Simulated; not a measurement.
A set of 12 reactions (ligand exchange), with CCSD(T)/CBS values in kJ/mol:

```csv
reaction,ΔE
`S[SiH2][SiH2][GeH3]` + CH₃OH → `C[O][GeH3]` + `[SiH3][SiH2]S`,6.4
`C[Se]B(C)F` + HI → `CB(F)I` + `C[SeH]`,2.9
`[AlH2][AlH][SeH]` + `C/C=C/N` → `C/C=C\[NH][AlH2]` + `[AlH2][SeH]`,-100.1
`BCN[SiH3]` + `[CH2]1[NH][AlH]1` → `B[N]1[CH2][AlH]1` + `CN[SiH3]`,-137.5
`O[SiH2][O][GeH2][OH]` + `N[SiH3]` → `[OH][GeH2][NH][SiH3]` + `O[SiH2]O`,24.6
`F[BH][SnH2][SiH3]` + H₂Se → `FB[SeH]` + `[SiH3][SnH3]`,-85.8
`B[AsH]N` + `N[SiH3]` → `BN[SiH3]` + `N[AsH2]`,-120.5
`[SiH3][SiH2][S][GeH3]` + `CC(O)=S` → `CC(=S)[O][GeH3]` + `[SiH3][SiH2]S`,55.5
`BC(=C)CI` + `[BH2][AlH][OH]` → `B[O][AlH][BH2]` + `C=CCI`,-117.3
`CB(Cl)[SiH2]O` + `[SiH3][SiH2]S` → `O[SiH2]S[SiH2][SiH3]` + `CBCl`,-101.5
`[AlH2][SiH]1C[SiH2]N1` + `[CH2]1[NH][AlH]1` → `[AlH2][N]1[CH2][AlH]1` + `C1[SiH2]N[SiH2]1`,-119.8
`[SiH3][CH2][GeH2][SH]` + `NB(N)O` → `NB(N)O[SiH3]` + `[CH3][GeH2][SH]`,-91.3
```

Gas-phase electronic energies from the program, PBE0-D4/def2-TZVP geometries. CBS: MP2 limit from def2 TZ/QZ plus the TZ coupled-cluster correction, frozen cores. This one scheme is used for every species. Double bonds are as drawn, so ΔE can hold a change between cis and trans. DFT in def2-TZVPP. B3LYP here is the variant with VWN-RPA as its local correlation; programs differ in this. Elements past krypton have def2 core potentials. For As, Ge, I, Se, Sn outer-core shells are correlated without core-valence functions, which leaves a few kJ/mol of doubt a bond. Scalar relativity is left out up to krypton. Each species was taken in one conformer, which may not be the lowest.

(1) Give the mean, mean absolute and largest difference (level minus CCSD(T)/CBS, kJ/mol) for: r2SCAN-D4, PBE0-D4, B3LYP-D4, B2PLYP, PBE, PBE0, B3LYP, HF/def2-TZVPP, MP2/def2-TZVPP, SCS-MP2/def2-TZVPP, CCSD/def2-TZVPP, MP2/def2-QZVPP, SCS-MP2/def2-QZVPP, HF/CBS(def2). (Best estimate.)

The largest T1 diagnostic in the set is 0.017, for `CC(O)=S` (customary mark 0.02).

CCSD(T)/CBS is a level of theory with its own doubt, and the functionals carry their triple-zeta basis error, so these figures describe this set and don't rank the functionals.

## Answers

(1) Computed: 
| level | mean | mean absolute | largest |
| --- | --- | --- | --- |
| r2SCAN-D4 | -0.3 | 2.2 | -6.6 |
| PBE0-D4 | 4.8 | 5.5 | 15.4 |
| B3LYP-D4 | -2.0 | 3.5 | -7.2 |
| B2PLYP | -4.2 | 5.3 | -10.3 |
| PBE | 5.7 | 6.8 | 19.5 |
| PBE0 | 4.2 | 5.8 | 17.7 |
| B3LYP | -2.9 | 5.7 | -13.2 |
| HF/def2-TZVPP | -8.5 | 11.1 | -27.2 |
| MP2/def2-TZVPP | -4.7 | 5.1 | -13.0 |
| SCS-MP2/def2-TZVPP | -5.9 | 6.3 | -15.2 |
| CCSD/def2-TZVPP | -1.7 | 3.3 | -7.3 |
| MP2/def2-QZVPP | -4.2 | 4.8 | -13.3 |
| SCS-MP2/def2-QZVPP | -5.4 | 5.9 | -13.0 |
| HF/CBS(def2) | -9.2 | 11.8 | -28.7 |

Wall times of runs on species here (2 to 13 atoms): PBE0-D4/def2-TZVPP single point (44 runs), 0.35 to 17 s each on 2 to 4 threads; B3LYP-D4/def2-TZVPP single point (44 runs), 0.4 to 24 s each on 2 to 4 threads; CCSD(T)/def2-QZVPP single point (7 runs), 2.6 to 87 s each on 2 to 4 threads, plus one NVIDIA H100 GPU for 3 of the runs; MP2/def2-QZVPP single point (37 runs), 4.9 to 69 s each on 2 to 4 threads, plus one NVIDIA H100 GPU for one of the runs; CCSD(T)/def2-TZVPP single point (44 runs), 0.8 s to 16 min each on 2 to 4 threads, plus one NVIDIA H100 GPU for 4 of the runs; PBE0-D4/def2-TZVP vibrational analysis (33 runs), 3.6 s to 5.4 min each on 2 to 4 threads. They ran on various AMD EPYC, Arm Neoverse and Intel Xeon processors (where recorded). Some hosts and some GPUs were shared, so the times are rough. The program was a development build.
